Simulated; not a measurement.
Results at the PBE0-D4/def2-TZVP geometry: HOMO–LUMO gap (ωB97M-V/def2-TZVPP) 11.23 eV; LUMO energy (ωB97M-V/def2-TZVPP) 2.06 eV; size of the dipole moment (PBE/def2-TZVPP) 1.88 D.

Each molecule was computed in one conformer, which needn't be the lowest.

Question: Which molecule gave them?
A. `C[NH][GeH2][OH]`
B. `C1[SiH2]CS1`
C. `NC(N)=C[SiH3]`
D. `OC[NH][GeH3]`

Answer: A. The others give `NC(N)=C[SiH3]`: 10.26, 2.17, 2.73; `OC[NH][GeH3]`: 11.82, 2.29, 1.24; `C1[SiH2]CS1`: 9.98, 1.33, 1.17.

Wall-clock time of a run on species here: PBE0-D4/def2-TZVP vibrational analysis, 72 s. It ran on 2 threads of AMD EPYC 9R45. Shared host; development build.
